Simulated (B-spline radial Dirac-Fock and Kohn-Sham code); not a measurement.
Subshell cross sections of Es⁴⁺, photon energy 1030 eV

System: Es⁴⁺ in the configuration [Rn] 5f9.

Model: a relativistic central-field model (Hartree-Slater potential of the initial state, Latter tail, multipole expansion of the photon field, Dirac-Fock thresholds). Program: a radial finite-basis atomic code. The asymmetry parameter β is from the dipole term alone. Kinetic energies are from the vacuum level. Open shells are spread statistically over j, without multiplet splitting.

```
subshell  electrons  binding (eV)  kinetic (eV)  σ (kb)     β
   4d5/2          6        1027.1          2.91     351  0.58
   4f5/2          6         621.3         408.7     998  0.48
   4f7/2          8         604.4         425.6    1300  0.53
      5s          2         495.5         534.5    18.4  1.12
   5p1/2          2         413.7         616.3    12.8  0.48
   5p3/2          4         324.4         705.6    66.5  0.79
   5d3/2          4         202.2         827.8    66.1  0.52
   5d5/2          6         188.7         841.3     104  0.96
   5f5/2       3.86         56.95         973.0    61.9  0.89
   5f7/2       5.14         54.93         975.1    79.2  0.93
      6s          2         112.6         917.4    4.65  1.29
   6p1/2          2         84.90         945.1    2.99  0.83
   6p3/2          4         68.29         961.7    12.2  0.97
```

Branching ratios of the spin-orbit partners (statistical value in brackets): 4f 1.31 (1.33), 5p 5.17 (2.00), 5d 1.57 (1.50), 5f 1.28 (1.33), 6p 4.07 (2.00).

Run: 5.1 s of CPU time on 1 thread of AMD EPYC 7R43 64-Core Processor (shared host), peak memory 0.46 GiB.

Values without a named source are computed, but for edge energies of neutral atoms, which are taken from tables.
